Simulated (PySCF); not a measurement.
# Correlation energy of Cf⁸⁸⁺ (californium, charge +88)

Starting occupation: [Ne]. Computed with PySCF 2.14 in an even-tempered Gaussian basis (16 s from 22 bohr⁻², ratio 2.6; 14 p from 29 bohr⁻², ratio 2.6; 6 d from 29 bohr⁻², ratio 2.8; 3 f from 590 bohr⁻², ratio 2.8), with X2C-1e with screened-nucleus spin-orbit coupling, Gaussian nucleus. Frozen: 1s2; 8 electrons correlated; the 48 highest virtual spinors left out.

MP2 pair energies summed by pair of shells (mhartree):

```tsv
pair	energy	share (%)
2p1/2-2p3/2	-115.55	31.8
2p3/2-2p3/2	-106.04	29.2
2p3/2-2s1/2	-59.02	16.2
2p1/2-2s1/2	-36.65	10.1
2p1/2-2p1/2	-28.85	7.9
2s1/2-2s1/2	-17.26	4.8
```

Total MP2 correlation energy: -363.38 mhartree.

The virtual space was cut to 52 spinors, which keep -298.12 of the -363.38 mhartree of MP2 correlation.

```csv
level,correlation energy (mhartree)
CCSD,-298.67
(T),-0.01
CCSD(T),-298.68
```

Diagnostics: T1 = 1.1e-05, largest double amplitude 0.001.

Cost of the coupled-cluster step: of the order of 11 core-seconds, for 8 occupied and 52 virtual spinors.

Iterations:

```
Init t2, MP2 energy = -0.298120784776195
CCSD nocc = 8, nmo = 60
Init t2, MP2 energy = -0.298120784776195
Init E_corr(GCCSD) = -0.298120784776195
cycle = 1  E_corr(GCCSD) = -0.298655516354243  dE = -0.000534731578  norm(t1,t2) = 7.13871e-05
cycle = 2  E_corr(GCCSD) = -0.298665680669173  dE = -1.01643149e-05  norm(t1,t2) = 9.96379e-07
cycle = 3  E_corr(GCCSD) = -0.298665778076368  dE = -9.74071947e-08  norm(t1,t2) = 1.91554e-08
cycle = 4  E_corr(GCCSD) = -0.298665778029279  dE = 4.70892214e-11  norm(t1,t2) = 7.97769e-11
GCCSD converged
E(GCCSD) = -21089.80525750689  E_corr = -0.2986657780292786
```

The coupled-cluster values are those of the cut space; adding the MP2 remainder, -65.26 mhartree, estimates the full space.

At this charge the one-electron X2C treatment keeps the bare 1/r₁₂, with no two-electron picture change or Breit term. The effect here is smaller than on the frozen 1s shell.
